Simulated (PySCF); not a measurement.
Gas-phase reaction: Ga₂H₆ + C₄H₆ (cyclic) + N₂ ⇌ 2 GaNH₂ + C₄H₈ (1-butene)

Method: PySCF energies plus ideal-gas RRHO corrections (1 bar). S°(298 K) at PBE0/def2-TZVP differs from the NASA 1993 table for C₄H₈ (1-butene) (-15 J/mol/K); whether the harmonic model or the table's entry is off was not settled. † marks an energy on the PBE0/def2-TZVP geometry and frequencies; other levels use their own. MP2 and CCSD(T) freeze the core. 6-31G* has spherical d functions here. All species are closed-shell singlets. B3LYP is the form with VWN-RPA correlation. Ga: all electrons, no relativistic terms. Ga₂H₆, GaNH₂: computed as isolated molecules; such fragments, hydroxides, amides, oligomers or adducts are transient or little studied in the gas. MP2 isn't extrapolated to the basis-set limit; its ΔH°(298 K) is -70.7 kJ in def2-SVP and -104.5 kJ in def2-TZVPP. CCSD(T) isn't extrapolated to the basis-set limit. The harmonic model lacks anharmonicity and excited electronic states, which grow with temperature; levels with a mode under 35 cm⁻¹ are left out. Internal rotation in C₄H₈ (1-butene) is treated as a harmonic vibration of one conformer, which makes the entropy rough.

```tsv
level	ΔE electronic, kJ	ΔH°(298 K), kJ	ΔS°(298 K), J/K	ΔG°(600 K), kJ
B3LYP/6-31G*	-227	-170	45	-197
BLYP/def2-TZVP†	-241	-187	45	-214
CCSD(T)/def2-SVP†	-137	-84	45	-111
HF/6-31G*	-152	-91	43	-116
HF/def2-TZVP†	-171	-118	45	-145
M06-2X/def2-TZVP†	-215	-162	45	-189
MP2/def2-TZVPP†	-158	-104	45	-131
PBE0/def2-QZVP†	-210	-157	45	-184
r2SCAN/def2-TZVP†	-181	-127	45	-154
ωB97M-V/def2-TZVP†	-193	-140	45	-167
ωB97X-V/def2-TZVP†	-165	-111	45	-138
```
ΔH° is lowest at BLYP/def2-TZVP† and highest at CCSD(T)/def2-SVP†. No reference value is set beside these.
